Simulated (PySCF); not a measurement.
Ranking problems on computed properties.

All species are isolated and taken at one optimised geometry, non-relativistic unless stated. Electronic properties by PySCF.

The conformers computed, where there is a choice (atom-mapped SMILES and torsion angles):
- `[CH:1]#[C:2][CH2:3][C@@H:4]([CH3:5])[C:6]([NH2:7])=[O:8]`: C2–C3–C4–C5 171°, C3–C4–C6–N7 84°, H–N7–C6–C4 -14°, H–N7–C6–C4 -173°
- `[CH3:1][CH2:2][CH2:3][NH:4][CH3:5]`: C1–C2–C3–N4 174°, C2–C3–N4–C5 178°
- `[CH3:1][O:2][CH2:3][C:4]([CH3:5])([CH3:6])[CH3:7]`: C1–O2–C3–C4 180°, O2–C3–C4–C5 -60°
- `[CH3:1][CH2:2][CH2:3][O:4][CH:5]([CH3:6])[CH3:7]`: C1–C2–C3–O4 -179°, C2–C3–O4–C5 168°, C3–O4–C5–C6 73°
- `[CH2:1]=[CH:2][P-:3][c:4]1[cH:5][cH:6][cH:7][cH:8][c:9]1[CH3:10]`: C1–C2–P3–C4 -169°, C2–P3–C4–C5 20°
- `[CH3:1][CH2:2][O:3][CH2:4][CH:5]([CH3:6])[CH3:7]`: C1–C2–O3–C4 -71°, C2–O3–C4–C5 -171°, O3–C4–C5–C6 -65°
- `[CH3:1][CH2:2][CH:3]([CH2:4][CH3:5])[O:6][CH3:7]`: C1–C2–C3–C4 -168°, C2–C3–C4–C5 -63°, C2–C3–O6–C7 -162°
- `[CH3:1][C:2]1=[CH:3][P@:4](=[S:5])([C:6]([F:7])=[C:8]([F:9])[F:10])[CH:11]=[CH:12]1`: C3–P4–C6–F7 -129°
- `[CH3:1][CH+:2]/[CH:3]=[CH:4]\[C:5]([F:6])=[C:7]([F:8])[F:9]`: C1–C2–C3–C4 180°, C3–C4–C5–F6 0°

The conformers of `CCCCCCO` aren't listed.

**Question.** Rank by smallest rotational constant, lowest first (GFN2-xTB).
A. `CCCNC`
B. `CCCOC(C)C`
C. `CC1=PC(C)=C(C)S1`
D. `CCOCC(C)C`
E. `C=C[P-]c1ccccc1C`
F. `COCC(C)(C)C`
G. `[C@@H](C(=O)N)(C)CC#C`

**Answer.** E (0.583 GHz), C (0.852 GHz), B (0.994 GHz), D (1.140 GHz), G (1.200 GHz), F (1.526 GHz), A (1.960 GHz).

**Question.** Rank by dipole moment, highest first (PBE0/pcSseg-1 at GFN2-xTB geometries).
A. `s1c(pc(C)c1C)C`
B. `C#CC[C@@H](C)C(N)=O`
C. `CCC(CC)OC`
D. `CCCNC`
E. `CC1=C[P@](=S)(C(F)=C(F)F)C=C1`

**Answer.** E (5.03 D), B (3.16 D), A (1.46 D), C (1.18 D), D (0.96 D).

**Question.** Rank by HOMO energy, highest first (PBE0/pcSseg-1 at GFN2-xTB geometries).
A. `Cc1pc(C)c(C)s1`
B. `C(F)(=C(/C=C\[CH+]C)F)F`
C. `CC1=C[P@](=S)(C(F)=C(F)F)C=C1`
D. `C(CC)(CC)OC`
E. `CCCNC`

**Answer.** E (-6.28 eV), A (-6.38 eV), C (-6.76 eV), D (-7.24 eV), B (-12.64 eV).

**Question.** Give the two extremes of that set in hartree.

**Answer.** `C[CH+]/C=C\C(F)=C(F)F`: -0.464 Eh; `CCCNC`: -0.231 Eh.

**Question.** Rank by HOMO–LUMO gap, highest first (PBE0/pcSseg-1 at GFN2-xTB geometries).
A. `Cc1pc(C)c(C)s1`
B. `C[CH+]/C=C\C(F)=C(F)F`
C. `CCCCCCO`
D. `CC1=C[P@](=S)(C(F)=C(F)F)C=C1`
E. `CCC(OC)CC`
F. `CCCNC`

**Answer.** C (8.96 eV), E (8.71 eV), F (7.84 eV), A (5.33 eV), D (4.37 eV), B (3.89 eV).

**Question.** By how much do the two ends of that ranking differ?

**Answer.** By 5.07 eV, between `CCCCCCO` and `C[CH+]/C=C\C(F)=C(F)F`.

Run times: 11 timed runs behind this (PBE0/pcSseg-1 NMR shielding; inputs of 15 to 21 atoms) took 12 s to 3.4 min of wall time each (median 29 s), on one thread of Arm Neoverse V1 or Intel Xeon Platinum 8581C (where recorded). Some hosts were shared, so the times are rough.
